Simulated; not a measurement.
Au4+, 75 electrons, occupied as [Kr] 4d10 4f14 5s1 5p6 5d7 6p1 (not the ground configuration).

All-electron calculation, scalar-relativistic Kohn-Sham, exchange-only B88, spin-polarised, spherical densities, finite nucleus; open shells are filled with parallel spins first (spin-orbit coupling, left out, can overturn this in heavy ions); Fermi nuclear charge, rms radius 5.4371 fm. Program: a radial shooting solver on a logarithmic mesh with Libxc functionals.

Energy parts (hartree):
total: -18995.7746
kinetic: 21246.5033
electron-nucleus: -47094.3454
Hartree: 7208.9146
exchange: -356.8471

Orbitals (lengths in bohr, moments of r in powers of bohr):
orbital  occ.  eigenvalue (hartree)       <r^4>
1s up       1             -2969.816   4.248e-07
1s down     1             -2969.807   4.248e-07
2s up       1             -525.9392  0.00006226
2s down     1             -525.9234  0.00006226
2p up       3             -455.1632  0.00005050
2p down     3             -455.1492  0.00005050
3s up       1             -125.8779    0.002251
3s down     1             -125.8685    0.002251
3p up       3             -105.3391    0.002473
3p down     3             -105.3291    0.002473
3d up       5             -83.35492    0.001901
3d down     5             -83.34178    0.001901
4s up       1             -29.10515     0.05048
4s down     1             -29.08450     0.05041
4p up       3             -22.36646     0.06750
4p down     3             -22.34518     0.06729
4d up       5             -14.26497     0.09337
4d down     5             -14.23907     0.09267
5s up       1              -6.21892       1.259
5s down     0              -6.09185       1.248
4f up       7              -5.26698      0.1807
4f down     7              -5.23120      0.1752
5p up       3              -4.38227       2.186
5p down     3              -4.24466       2.182
5d up       5              -2.25367       6.613
5d down     2              -2.11477       6.782
6s up       0              -1.76515       33.81
6s down     0              -1.65127       35.43
6p up       1              -1.33331       66.78
6p down     0              -1.22973       73.34
5f up       0              -0.75522       129.2

The highest occupied level is 6p up at -36.281 eV. The configuration is held as typed, so some empty levels lie below it. The density falls to 0.001 e/bohr^3 at r = 3.64 bohr.

Time and hardware: the run behind this needed 0.31 s of wall time on one thread (processor not recorded).
